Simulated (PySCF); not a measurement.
# How methods differ on the ionisation energy of Fm⁶²⁺

Fm⁶²⁺ [Kr] 4d2 (3F) → Fm⁶³⁺ [Kr] 4d1 (2D), as a difference of total energies. All numbers are calculated (PySCF 2.14, the spin-free X2C one-electron Hamiltonian (Gaussian nucleus), in an even-tempered Gaussian basis (18 s from 10 bohr⁻², ratio 2.5; 14 p from 13 bohr⁻², ratio 2.5; 8 d from 13 bohr⁻², ratio 2.5; 4 f from 53 bohr⁻², ratio 2.7; 3 g from 80 bohr⁻², ratio 2.7)). The calculations carry no spin-orbit coupling.

```
method  ionisation energy (eV)
   UHF                  4110.8
  PW91                  4113.1
  MN15                  4112.1
```

Spin-orbit coupling is strong in these open shells (close to jj coupling). The scalar numbers leave it out and a first-order estimate fails, so it can dominate the gap to the real levels.

Breit and QED terms and the two-electron picture change are absent.

For comparison: 4160 ± 15 eV (theoretical estimate listed by NIST; NIST Atomic Spectra Database, ionization energies).
